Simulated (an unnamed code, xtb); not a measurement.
One start relaxed at several levels (xtb for GFN2-xTB, else the unnamed code in def2-TZVP; the unnamed code runs restricted): [Ga(Et)2]+, ligands placed rigidly round Ga1: bent 150.

```xyz
15

Ga    -0.1384    -0.2873    -0.3062
C     -0.0766     1.5889    -1.3163
C      1.1389     1.6473    -2.2276
H     -0.0442     2.3546    -0.5326
H     -1.0160     1.6693    -1.8752
H      1.1086     0.8688    -2.9919
H      2.0689     1.5620    -1.6652
H      1.1493     2.6100    -2.7398
C      0.1407    -1.4403     1.4640
C     -1.1984    -1.7794     2.0968
H      0.7674    -0.8280     2.1223
H      0.6907    -2.3369     1.1547
H     -1.8260    -2.3693     1.4266
H     -1.7420    -0.8830     2.3985
H     -1.0230    -2.3768     2.9920
```
Charge +1, spin multiplicity 1.

Bonds are judged by distance (1.2 times the sum of covalent radii, 1.32 for bridging hydrogen, 1.5 where pieces are held stiffly; atoms across a flat four-ring of two O, N, S or halogen bridges, and doubly bridged s-block atoms, are not joined).

| level | first stationary point | lowering from it (kcal/mol) | final structure | point group | C–C bonds (Å) | C–Ga bonds (Å) | C–H bonds (Å) | lowest mode (cm⁻¹) | rough cost (core-s, shared machine) |
|---|---|---|---|---|---|---|---|---|---|
| GFN2-xTB | very flat minimum (lowest mode 14 cm⁻¹; its symmetry is not resolved) | 0.0 | same bonds, linear | C2 | 1.520 | 2.132 | 1.091 to 1.096 | 14 | - |
| PBE | very flat minimum (lowest mode 10 cm⁻¹; its symmetry is not resolved) | 0.0 | same bonds, linear | C2 | 1.537 | 1.950 | 1.098 to 1.103 | 10 | 300 |
| B3LYP (VWN5) | very flat minimum (lowest mode 4 cm⁻¹; its symmetry is not resolved) | 0.0 | same bonds, linear | C2 | [?] | [?] | [?] | 4 | 1000 |

Q: Estimate the withheld B3LYP (VWN5) entries.

A: 
- B3LYP (VWN5), C–C bonds (Å): 1.538
- B3LYP (VWN5), C–Ga bonds (Å): 1.953
- B3LYP (VWN5), C–H bonds (Å): 1.090 to 1.094
